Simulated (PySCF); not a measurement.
Compound: TcMe(NCMe)O3, C₃H₆NO₃Tc (singlet state).
Bonds: Tc1–C2, Tc1–N6, Tc1–O12, Tc1–O13, Tc1–O14, N6–C7, C7–C8. Hydrogens: H3, H4, H5 on C2; H9, H10, H11 on C8.

Computed by this run: PySCF, PBE0-D3(BJ)/def2-SVP geometry optimisation, gas phase, def2 core potentials past Kr; density fitting, grid level 1; the optimiser is geomeTRIC in internal coordinates, started from a GFN2-xTB structure with every atom displaced at random (about 0.03 Å).

Step 0: E = -13017.5726 eV
```
atom  x, y, z in Å  |  force x, y, z in eV/Å
Tc1     0.0673   -0.0720    1.3865   -7.666   7.700   2.017
C2     -0.0201   -0.0222    3.5219    0.740   1.349   0.109
H3     -1.0865    0.0314    3.8724    0.875   0.121  -0.363
H4      0.6491    0.8559    3.8991   -1.373  -1.260  -0.693
H5      0.4551   -0.9405    3.8664    0.030  -0.397   0.113
N6      0.0063    0.0340   -1.3153    0.098  -0.188   2.632
C7      0.0376    0.0056   -2.4502    0.132   0.237  -1.987
C8      0.0431    0.0178   -3.8961   -3.077  -2.159   1.774
H9     -1.0345    0.1108   -4.1774    0.606  -0.065  -0.207
H10     0.4142   -0.9423   -4.2104    0.418  -0.506  -0.656
H11     0.5615    0.8277   -4.2282    1.922   2.560  -1.385
O12     1.6547   -0.0111    1.2694    5.525  -0.518  -0.843
O13    -0.8778    1.4576    1.2186    2.686  -3.725   0.190
O14    -0.8756   -1.3896    1.2513   -0.915  -3.150  -0.701
```

Step 1: E = -13018.5928 eV
```
atom  x, y, z in Å  |  force x, y, z in eV/Å
Tc1    -0.0399    0.0546    1.4344    2.305  -4.059   0.350
C2     -0.0105   -0.0131    3.4990    0.288  -0.298  -0.084
H3     -1.0394    0.0448    3.8641   -0.118   0.023   0.095
H4      0.5968    0.8239    3.8528   -0.006   0.225   0.088
H5      0.4687   -0.9562    3.8047   -0.116   0.032  -0.044
N6      0.1151   -0.0774   -1.2207   -0.192   0.164  -0.196
C7      0.0757   -0.0459   -2.3737   -0.011   0.084  -0.321
C8      0.0133    0.0034   -3.8330   -0.204  -0.158   0.427
H9     -1.0356    0.1059   -4.1499    0.022   0.033   0.031
H10     0.4005   -0.9385   -4.2453    0.110   0.053  -0.061
H11     0.5838    0.8600   -4.2135    0.090  -0.027  -0.012
O12     1.6358    0.0312    1.1371   -1.223   0.228   0.293
O13    -0.8613    1.4445    1.2985   -1.439   2.739  -0.690
O14    -0.9089   -1.3739    1.1536    0.494   0.960   0.124
```

Step 2: E = -13018.7207 eV
```
atom  x, y, z in Å  |  force x, y, z in eV/Å
Tc1     0.0047   -0.0165    1.4768    0.031   1.306  -0.698
C2     -0.0168   -0.0184    3.5356    0.158  -0.223  -0.126
H3     -1.0529    0.0477    3.8800   -0.137   0.003   0.060
H4      0.5731    0.8343    3.8797    0.051   0.201   0.088
H5      0.4518   -0.9555    3.8717   -0.064   0.012   0.011
N6      0.0106    0.0188   -1.2417    0.046  -0.075  -0.173
C7      0.0160    0.0045   -2.3962   -0.015   0.015   0.020
C8      0.0004    0.0021   -3.8492    0.066   0.074   0.065
H9     -1.0354    0.1032   -4.1993   -0.041   0.023  -0.045
H10     0.4109   -0.9426   -4.2373    0.024   0.068   0.038
H11     0.5935    0.8506   -4.2332   -0.076  -0.162   0.042
O12     1.6728    0.0143    1.1978   -1.145  -0.285   0.201
O13    -0.7859    1.4555    1.1504    0.643  -1.552   0.431
O14    -0.8486   -1.4348    1.1730    0.459   0.595   0.086
```

Problem. Estimate the geometry and energy of step 3. (The exact step hangs on the optimiser's Hessian estimate; all steps are aligned on step 2, rigid shifts and turns removed.)

Solution. E = -13018.7739 eV, largest force 0.541 eV/Å
```
atom  x, y, z in Å  |  force x, y, z in eV/Å
Tc1     0.0216    0.0036    1.4796   -0.329   0.376   0.206
C2     -0.0146   -0.0166    3.5399    0.079   0.043   0.044
H3     -1.0583    0.0443    3.8781    0.022   0.006   0.003
H4      0.5694    0.8441    3.9007   -0.085  -0.045   0.000
H5      0.4484   -0.9558    3.8731   -0.018   0.004   0.028
N6     -0.0002    0.0091   -1.2615    0.081  -0.012   0.055
C7      0.0061    0.0009   -2.4146   -0.032   0.014   0.008
C8     -0.0049    0.0018   -3.8628   -0.021   0.017  -0.019
H9     -1.0392    0.1056   -4.2208    0.011   0.003  -0.036
H10     0.4139   -0.9394   -4.2453    0.007   0.004  -0.012
H11     0.5925    0.8444   -4.2397   -0.011  -0.023  -0.021
O12     1.6723   -0.0146    1.2351    0.186  -0.012  -0.172
O13    -0.7935    1.4359    1.1795    0.168  -0.140   0.005
O14    -0.8190   -1.4001    1.1666   -0.059  -0.234  -0.088
```

The energy changes by -0.0532 eV. The first-order estimate −F·Δx gives -0.1207 eV and the mean of the old and new forces, exact on a quadratic surface, -0.0548 eV. The step makes an angle of 62° with the force vector and moves no atom by more than 0.047 Å.

What follows is the cost of the whole optimisation. On an Arm Neoverse V2 with one thread, shared host with 32 logical CPUs at a one-minute load of 11, this took 1.9 min and 0.75 GiB of memory at its peak.
